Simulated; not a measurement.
Total energies of [CuCl(CO)]4 cubane (Cu4C4Cl4O4) from the program at PBE0-D4/def2-TZVP, gas phase (1 Eh = 27.2114 eV = 2625.5 kJ/mol). The reference geometry is relaxed at r2SCAN-D4/def2-SVP.

```tsv
state	geometry	energy (Eh)
charge 0 singlet	reference	-8854.82162
charge 1 doublet	reference	-8854.50450
charge -1 doublet	reference	-8854.83959
free Cu atom (doublet)	–	-1640.24417
free C atom (triplet)	–	-37.80537
free O atom (triplet)	–	-75.01860
free Cl atom (doublet)	–	-459.99739
```

Single mean-field runs in def2-TZVP are fitted with def2-universal-jkfit.

Question: Work out the vertical ionisation energy to the doublet.

Answer: E(charge 1 doublet) − E(charge 0 singlet) = -8854.50450 − (-8854.82162) = 0.31712 Eh = 8.63 eV. For comparison, −ε of the highest occupied level is 7.34 eV at this level, 1.29 eV less.

Question: Work out the vertical electron affinity, to the doublet.

Answer: E(charge 0 singlet) − E(charge -1 doublet) = -8854.82162 − (-8854.83959) = 0.01797 Eh = 0.49 eV. The basis lacks diffuse functions, which makes affinities too small.

Question: Give the fundamental gap IE − EA, the Mulliken electronegativity (IE + EA)/2 and the hardness (IE − EA)/2.

Answer: From the values in Eh: IE − EA = 0.31712 − 0.01797 = 0.29915 Eh = 8.14 eV; (IE + EA)/2 = 4.56 eV; (IE − EA)/2 = 4.07 eV. The HOMO–LUMO gap of the same run is 5.60 eV, 2.54 eV smaller than the fundamental gap.

Question: What is the binding energy per atom against free atoms?

Answer: Atoms: 4 × (-1640.24417) + 4 × (-37.80537) + 4 × (-75.01860) + 4 × (-459.99739) = -8852.26212 Eh. Binding: -8852.26212 − (-8854.82162) = 2.55950 Eh = 69.65 eV, or 4.35 eV for each of 16 atoms (no zero-point energy, no counterpoise term).

At PBE0-D4/def2-TZVP the highest occupied level of the charge -1 doublet lies above zero (up to 0.80 eV). Energy differences disagree on whether the electron is bound (positive means bound): 0.49 eV (vertical, to the charge 0 singlet, at PBE0-D4/def2-TZVP), but -0.30 eV at LC-ωPBE/def2-TZVP.

Time and hardware: 3 timed runs behind this (PBE0-D4/def2-TZVP single point; inputs of 16 atoms) took 6.5 to 18 s of wall time each, on one NVIDIA H100 GPU, with 2 threads of AMD EPYC 7R13. Launch command: `dft run in.yaml --threads 2 --pin off --events-out ev --progress --plain --max-ram 32768MiB --backend cuda --devices 0, --max-vram 18GiB`. The hosts and some GPUs were shared, and the program was a development build.
